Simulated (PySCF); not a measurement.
Trends in electronic spectra. Level of theory: TDDFT PBE0/def2-SVPD, vertical, gas phase, core orbitals frozen in the response, def2 core potentials past Kr in PySCF 2.14.0, density-fitted response routines. Geometries: PBE0-D3(BJ)/def2-SVP; one conformer of each isolated species. Triplets are in the Tamm–Dancoff approximation. Atoms past krypton carry core potentials; spin–orbit coupling is left out.

Problem. Rank by computed LUMO energy, highest first.
A. `[H][Cu]<-[NH3]`
B. `CC(C)O[C@H]1CSBS1`
C. `O=S(=O)(F)c1ccccc1`
D. `C[Se](C)->[In]([CH3])([CH3])[CH3]`

Solution. D (-0.35 eV), A (-0.58 eV), B (-0.81 eV), C (-1.93 eV).

```csv
SMILES,LUMO (eV),first f ≥ 0.01 (nm),S1 (eV),T1 (eV),HOMO (eV),f (S1),S1 mainly
C[Se](C)->[In]([CH3])([CH3])[CH3],-0.35,231,5.24,4.80,-6.61,0.001,H-2→L (84%)
[H][Cu]<-[NH3],-0.58,305,4.06,3.52,-5.54,0.059,H→L (98%)
CC(C)O[C@H]1CSBS1,-0.81,241,5.14,4.17,-6.94,0.107,H→L (96%)
O=S(=O)(F)c1ccccc1,-1.93,235,5.28,3.98,-8.38,0.016,H→L (71%)
```

H and L stand for HOMO and LUMO.

Cost: 4 timed runs behind this (TDDFT PBE0/def2-SVPD; inputs of 6 to 22 atoms) took 4.4 s to 10 min of wall time each, on one thread of Arm Neoverse N1 or Intel Xeon 6975P-C (where recorded). Some hosts were shared, so the times are rough.
